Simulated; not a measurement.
Reactions of H₆S₂Si₂, SMILES `[SiH3]S[SiH2]S`.

Gas-phase electronic energies from the program, PBE0-D4/def2-TZVP geometries. CCSD(T)/CBS is the MP2 limit (def2-TZVPP, def2-QZVPP) plus CCSD(T) − MP2 in def2-TZVPP, frozen cores. This one scheme is used for every species. def2 core potentials past Kr. For Se, Sn outer-core shells are correlated without core-valence functions, which leaves a few kJ/mol of doubt a bond. Scalar relativity is left out up to krypton. One conformer a species, not always the lowest.

Task: Order these by ΔE at CCSD(T)/CBS, lowest first. (Best estimate.)
A. `[SiH3]S[SiH2]S` + `N[SiH2][SiH2]Cl` → `[SiH3]N[SiH2][SiH2]Cl` + `S[SiH2]S`
B. `[SiH3]S[SiH2]S` + `C[SeH]` → `C[Se][SiH2]S` + `[SiH3]S`
C. `[SiH3]S[SiH2]S` + H–F → `F[SiH2]S[SiH3]` + H₂S
D. `[SiH3]S[SiH2]S` + `[OH][Sn][O][SiH3]` → `[SiH3][O][Sn][O][SiH3]` + `S[SiH2]S`
E. `[SiH3]S[SiH2]S` + H₂O → `O[SiH2]S` + `[SiH3]S`
F. `[SiH3]S[SiH2]S` + `OCF` → `OC(F)[SiH2]S` + `[SiH3]S`
G. `[SiH3]S[SiH2]S` + `C[SiH2]BO` → `C[SiH2]BO[SiH3]` + `S[SiH2]S`
H. `[SiH3]S[SiH2]S` + `F[SiH3]` → `F[SiH2][SiH2]S` + `[SiH3]S`

Result: C (-0.77 eV), D (-0.42 eV), E (-0.29 eV), G (-0.16 eV), B (-0.04 eV), A (+0.11 eV), H (+0.80 eV), F (+0.92 eV).

Largest T1 diagnostic: 0.016, for `[OH][Sn][O][SiH3]`.

Wall times of runs on species here: PBE0-D4/def2-TZVP vibrational analysis (16 runs), 0.8 s to 8.5 min each. They ran on 2 to 4 threads of various AMD EPYC and Arm Neoverse processors (where recorded), plus one NVIDIA H100 GPU for one of the runs. Some shared hosts and GPUs; development build.
